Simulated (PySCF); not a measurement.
# Spectroscopy problems

PySCF 2.14.0 with density-fitted response routines calculation with shielding tensors at PBE0/pcSseg-1 (GIAO) and GFN2-xTB geometry; one averaged value for each set of equivalent atoms, isolated molecule, one computed conformer, relativity neglected.

Scale: 1H (σ = 31.72 ppm) and 13C (σ = 186.93 ppm) against TMS (reference shieldings calculated alike). Where no couplings were computed, multiplicities follow the n + 1 count of equivalent neighbours, and m marks all less simple cases (inequivalent or close neighbours, rings, F or P nearby). Shifts are as computed. Against solution values, carbons near 30 ppm lie about +3 ppm off and those near 130 ppm about +5 ppm; carbons on Cl a further +6 ppm. Of 1211 compounds with measured shifts, 218 miss one by over three times the rms of a fit or turn the order of signals round; such compounds aren't used in these exercises. Carbons bonded to Cl come out too deshielded. OH and NH positions are gas-phase values without hydrogen bonding to other molecules.

**Question.** C$_{5}$H$_{9}$NO. 1H NMR (400 MHz, computed): δ 2.07 (s, 3H), 2.01 (s, 3H), 1.93 (s, 3H). 13C{1H} NMR (computed): δ 179.5, 164.7, 29.6, 27.2, 24.6. Give a structure.

**Answer.** `CC(=NC(C)=O)C`. The formula gives 2 degrees of unsaturation (no ring in the answer). 5 carbon signals for 5 carbons: no two carbons are equivalent. Carbon types of the structure: 2 × C, 3 × CH3, which accounts for all hydrogens. δC 179.5: amide carbonyl carbon; it is a carbonyl in resonance with an O or N lone pair, the region of acids, esters and amides. δC 164.7: C=N carbon. δC 29.6, 24.6: methyl carbon; aliphatic region, no heteroatom directly attached. δC 27.2: methyl carbon α to a carbonyl; the adjacent C=O deshields it moderately.

This is the structure that produced the data.

**Question.** C$_{5}$H$_{4}$ClN$_{3}$O. 1H NMR (500 MHz, computed): δ 7.92 (s, 1H), 3.21 (s, 3H). 13C{1H} NMR (computed): δ 204.8, 173.3, 152.6, 121.6, 30.7. What is it?

**Answer.** SMILES CC(=O)c1cc(Cl)nnn1. The formula gives 5 degrees of unsaturation (1 ring in the answer). 5 carbon signals for 5 carbons: no two carbons are equivalent. Carbon types of the structure: 3 × C, 1 × CH, 1 × CH3, which accounts for all hydrogens. δC 204.8: ketone carbonyl carbon; the double bond to the heteroatom, with no lone-pair donor beside it, deshields it most. δC 173.3: aromatic carbon bearing chlorine. δC 152.6: substituted aromatic carbon next to a ring nitrogen. δC 121.6: aromatic CH.

The data come from this structure; uniqueness wasn't tested.

**Question.** C$_{5}$H$_{9}$NO. 1H NMR (400 MHz, computed): δ 6.94 (m, 1H), 6.58 (m, 1H), 5.98 (m, 1H), 3.13 (t, 2H), 2.42 (t, 2H), 0.26 (br s, 2H). 13C{1H} NMR (computed): δ 201.5 (C), 140.6 (CH), 137.0 (CH2), 58.1 (CH2), 43.0 (CH2). Identify the compound.

**Answer.** `C=CC(=O)CCN`. The formula gives 2 degrees of unsaturation (no ring in the answer). 5 carbon signals for 5 carbons: no two carbons are equivalent. Carbon types of the structure: 1 × C, 1 × CH, 3 × CH2, leaving 2 H on heteroatoms. δC 201.5: ketone carbonyl carbon; the double bond to the heteroatom, with no lone-pair donor beside it, deshields it most. δC 140.6: α carbon of a C=C–C=O unit; an sp2 carbon of a C=C bond. δC 137.0: β carbon of a C=C–C=O unit; conjugation with the carbonyl draws π density from the β position. δH 0.26: hydrogen on an amine nitrogen; labile proton, position sensitive to the medium.

The data come from this structure; uniqueness wasn't tested.

Run times: 3 timed runs behind this (PBE0/pcSseg-1 NMR shielding; inputs of 14 to 16 atoms) took 15 to 27 s of wall time each, on one thread of Arm Neoverse V2 (where recorded). Some hosts were shared with other jobs, which can slow a run.
